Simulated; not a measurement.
Results of a calculation; reference values are marked as such.
Correlation energies from several functionals, in hartree. Species: Og [Rn] 5f14 6d10 7s2 7p6; Rf2+ [Rn] 5f14 7s2; Pm28+ [Ar] 3d10 4s2 4p3; At6+ [Xe] 4f14 5d10 6s1; Pd [Kr] 4d10. Level of theory: non-relativistic Kohn-Sham, exchange-only PBE, spin-polarised, spherical densities, point nucleus (a radial shooting solver on a logarithmic mesh with Libxc functionals). Every spin shell is full or empty, so the densities are truly spherical. Functionals are evaluated on that one density, not self-consistently.

functional	Og	Rf2+	Pm28+	At6+	Pd
PW92	-12.883	-11.118	-3.8111	-8.5794	-4.3381
PZ	-12.904	-11.133	-3.8122	-8.5877	-4.3360
Chachiyo	-12.758	-11.008	-3.7727	-8.4917	-4.2788
PBE	-7.8542	-6.6907	-1.8330	-5.0350	-2.4100
P86	-8.7810	-7.4916	-2.2221	-5.6519	-2.7315
PW91	-8.3862	-7.1577	-2.0586	-5.4086	-2.6032
OP (B88)	-6.4952	-5.6221	-1.7509	-4.3418	-2.2442
TPSS	-7.8486	-6.6883	-1.8366	-5.0315	-2.4119
revTPSS	-7.9033	-6.7357	-1.8519	-5.0672	-2.4428
SCAN	-7.9046	-6.7660	-1.8556	-5.0401	-2.4166
Tao-Mo	-7.7178	-6.5733	-1.7681	-4.9279	-2.3251

Time and hardware: 5 timed runs behind this needed 0.23 to 0.53 s of wall time each (median 0.39 s), on one thread (processor not recorded).
